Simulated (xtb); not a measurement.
xtb input (GFN1-xTB):

```bash
xtb mol.xyz --gfn 1 --sp --chrg -1 --uhf 0
```
mol.xyz:
```
3

O      0.84597041    -0.68243539    -0.03783429
N      0.21645173     0.40634314    -0.02885563
O     -1.03536567     0.32688515     0.06308297
```

Output:

```
           -------------------------------------------------
          |                Calculation Setup                |
           -------------------------------------------------

           -------------------------------------------------
          |                 G F N 1 - x T B                 |
           -------------------------------------------------

        Reference                      10.1021/acs.jctc.7b00118
      * Hamiltonian:
        H0-scaling (s, p, d)           1.850000    2.250000    2.000000
        zeta-weighting                 0.000000
      * Dispersion:
        s8                             2.400000
        a1                             0.630000
        a2                             5.000000
        s9                             0.000000
      * Repulsion:
        kExp                           1.500000
        rExp                           1.000000
      * Coulomb:
        alpha                          2.000000
        third order                    atomic
        anisotropic                    false
      * Halogen bond correction:
        rad-scale                      1.300000
        damping                        0.440000

          ...................................................
          :                      SETUP                      :
          :.................................................:
          :  # basis functions                  12          :
          :  # atomic orbitals                  12          :
          :  # shells                            6          :
          :  # electrons                        18          :
          :  # halogen bonds                     0          :
          :  max. iterations                   250          :
          :  Hamiltonian                  GFN1-xTB          :
          :  restarted?                      false          :
          :  GBSA solvation                  false          :
          :  PC potential                    false          :
          :  electronic temp.          300.0000000     K    :
          :  accuracy                    1.0000000          :
          :  -> integral cutoff          0.2500000E+02      :
          :  -> integral neglect         0.1000000E-07      :
          :  -> SCF convergence          0.1000000E-05 Eh   :
          :  -> wf. convergence          0.2000000E-04 e    :
          :  Broyden damping             0.4000000          :
          :  net charge                         -1          :
          :  unpaired electrons                  0          :
          ...................................................

 iter      E             dE          RMSdq      gap      omega  full diag
   1    -12.6519041 -0.126519E+02  0.822E+00    3.16       0.0  T
   2    -12.7191671 -0.672630E-01  0.353E+00    2.74       1.0  T
   3    -12.7191717 -0.458518E-05  0.185E+00    2.73       1.0  T
   4    -12.7191719 -0.240865E-06  0.395E-03    2.74      14.6  T
   5    -12.7191719 -0.293087E-07  0.176E-04    2.74     327.2  T
   6    -12.7191719 -0.640465E-10  0.478E-05    2.74    1208.3  T

   *** convergence criteria satisfied after 6 iterations ***

         #    Occupation            Energy/Eh            Energy/eV
      -------------------------------------------------------------
         1        2.0000           -0.5649998             -15.3744
       ...           ...                  ...                  ...
         3        2.0000           -0.3798176             -10.3354
         4        2.0000           -0.3136062              -8.5337
         5        2.0000           -0.3060398              -8.3278
         6        2.0000           -0.3043555              -8.2819
         7        2.0000           -0.2034805              -5.5370
         8        2.0000           -0.1794785              -4.8839
         9        2.0000           -0.1190549              -3.2396 (HOMO)
        10                         -0.0185215              -0.5040 (LUMO)
        11                          0.5805205              15.7968
        12                          0.5806248              15.7996
      -------------------------------------------------------------
                  HL-Gap            0.1005334 Eh            2.7357 eV
             Fermi-level           -0.0687882 Eh           -1.8718 eV

 SCC (total)                   0 d,  0 h,  0 min,  0.003 sec
 SCC setup                      ...        0 min,  0.000 sec (  4.484%)
 Dispersion                     ...        0 min,  0.000 sec (  1.837%)
 classical contributions        ...        0 min,  0.000 sec (  0.880%)
 integral evaluation            ...        0 min,  0.001 sec ( 20.559%)
 iterations                     ...        0 min,  0.001 sec ( 42.715%)
 molecular gradient             ...        0 min,  0.001 sec ( 22.804%)
 printout                       ...        0 min,  0.000 sec (  6.151%)

         :::::::::::::::::::::::::::::::::::::::::::::::::::::
         ::                     SUMMARY                     ::
         :::::::::::::::::::::::::::::::::::::::::::::::::::::
         :: total energy             -12.693337821779 Eh    ::
         :: gradient norm              0.040212576432 Eh/a0 ::
         :: HOMO-LUMO gap              2.735653288669 eV    ::
         ::.................................................::
         :: SCC energy               -12.719171938000 Eh    ::
         :: -> electrostatic           0.241525511481 Eh    ::
         :: repulsion energy           0.026167743180 Eh    ::
         :: dispersion energy         -0.000333626959 Eh    ::
         :: halogen bond corr.         0.000000000000 Eh    ::
         :: add. restraining           0.000000000000 Eh    ::
         :: total charge              -1.000000000000 e     ::
         :::::::::::::::::::::::::::::::::::::::::::::::::::::

           -------------------------------------------------
          |                Property Printout                |
           -------------------------------------------------

    * Orbital Energies and Occupations

         #    Occupation            Energy/Eh            Energy/eV
      -------------------------------------------------------------
         1        2.0000           -0.5649998             -15.3744
         2        2.0000           -0.4870427             -13.2531
         3        2.0000           -0.3798176             -10.3354
         4        2.0000           -0.3136062              -8.5337
         5        2.0000           -0.3060398              -8.3278
         6        2.0000           -0.3043555              -8.2819
         7        2.0000           -0.2034805              -5.5370
         8        2.0000           -0.1794785              -4.8839
         9        2.0000           -0.1190549              -3.2396 (HOMO)
        10                         -0.0185215              -0.5040 (LUMO)
        11                          0.5805205              15.7968
        12                          0.5806248              15.7996
      -------------------------------------------------------------
                  HL-Gap            0.1005334 Eh            2.7357 eV
             Fermi-level           -0.0687882 Eh           -1.8718 eV

  Mulliken/CM5 charges         n(s)   n(p)   n(d)
     1O    -0.62697 -0.58349   1.777  4.850  0.000
     2N     0.25394  0.16698   1.546  3.200  0.000
     3O    -0.62697 -0.58349   1.777  4.850  0.000

Wiberg/Mayer (AO) data.
largest (>0.10) Wiberg bond orders for each atom

 ---------------------------------------------------------------------------
     #   Z sym  total        # sym  WBO       # sym  WBO       # sym  WBO
 ---------------------------------------------------------------------------
     1   8 O    1.703 --     2 N    1.480     3 O    0.224
     2   7 N    2.960 --     1 O    1.480     3 O    1.480
Note: The following floating-point exceptions are signalling: IEEE_DENORMAL
normal termination of xtb
     3   8 O    1.703 --     2 N    1.480     1 O    0.224
 ---------------------------------------------------------------------------

Topologies differ in total number of bonds
Writing topology from bond orders to xtbtopo.mol

 dipole moment from electron density (au)
     X       Y       Z
   0.2587   0.4857  -0.0345  total (Debye):    1.401

           -------------------------------------------------
          | TOTAL ENERGY              -12.693337821779 Eh   |
          | GRADIENT NORM               0.040212576432 Eh/α |
          | HOMO-LUMO GAP               2.735653288669 eV   |
           -------------------------------------------------

------------------------------------------------------------------------
------------------------------------------------------------------------
 total:
 SCF:
```
